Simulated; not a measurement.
The numbers below are computed, except where a source is named.
The germanium ion Ge3+, configuration [Ar] 3d10 4s0.5 4p0.5 (fractional occupations, a model configuration).

Level of theory: scalar-relativistic Kohn-Sham, PW91, spin-polarised, spherical densities, finite nucleus; open shells are filled with parallel spins first; Fermi nuclear charge, rms radius 4.0742 fm (a radial shooting solver on a logarithmic mesh with Libxc functionals).

Energy parts (eV):
part                       energy
total                  -57061.919
kinetic                 58095.792
electron-nucleus      -136510.512
Hartree                 23506.073
exchange-correlation    -2153.271

Orbitals (lengths in bohr, moments of r in powers of bohr; r(max) is where P^2 peaks):
1s up: occ. 1; eigenvalue (eV) -10998.59; r(max) 0.03073; <r^4> 0.00002275
1s down: occ. 1; eigenvalue (eV) -10998.52; r(max) 0.03073; <r^4> 0.00002275
2s up: occ. 1; eigenvalue (eV) -1406.912; r(max) 0.1760; <r^4> 0.004692
2s down: occ. 1; eigenvalue (eV) -1406.888; r(max) 0.1760; <r^4> 0.004692
2p up: occ. 3; eigenvalue (eV) -1234.121; r(max) 0.1411; <r^4> 0.003440
2p down: occ. 3; eigenvalue (eV) -1234.079; r(max) 0.1412; <r^4> 0.003440
3s up: occ. 1; eigenvalue (eV) -203.3624; r(max) 0.5424; <r^4> 0.3257
3s down: occ. 1; eigenvalue (eV) -203.2622; r(max) 0.5424; <r^4> 0.3242
3p up: occ. 3; eigenvalue (eV) -150.5482; r(max) 0.5430; <r^4> 0.4199
3p down: occ. 3; eigenvalue (eV) -150.4199; r(max) 0.5430; <r^4> 0.4161
3d up: occ. 5; eigenvalue (eV) -64.0905; r(max) 0.5031; <r^4> 1.046
3d down: occ. 5; eigenvalue (eV) -63.8396; r(max) 0.5027; <r^4> 1.005
4s up: occ. 0.5; eigenvalue (eV) -41.7280; r(max) 1.619; <r^4> 22.20
4s down: occ. 0; eigenvalue (eV) -40.3028; r(max) 1.615; <r^4> 21.75
4p up: occ. 0.5; eigenvalue (eV) -31.2333; r(max) 1.856; <r^4> 41.28
4p down: occ. 0; eigenvalue (eV) -29.7651; r(max) 1.866; <r^4> 39.16
4d up: occ. 0; eigenvalue (eV) -17.6563; r(max) 2.661; <r^4> 171.3
5s up: occ. 0; eigenvalue (eV) -17.0266; r(max) 3.867; <r^4> 418.2

The highest occupied level is 4p up at -31.233 eV. The configuration is held as typed, so some empty levels lie below it. Spin moment in Bohr magnetons: 1. The spin density at the nucleus is 12.33 e/bohr^3 (1s 0.03, 2s 0.07, 3s -0.13, 4s 12.36). The electron density at the nucleus is 3.207e+04 e/bohr^3 (large components only). The density falls to 0.001 e/bohr^3 at r = 3.17 bohr.

The calculation behind this took 0.24 s of wall time on one thread (processor not recorded).
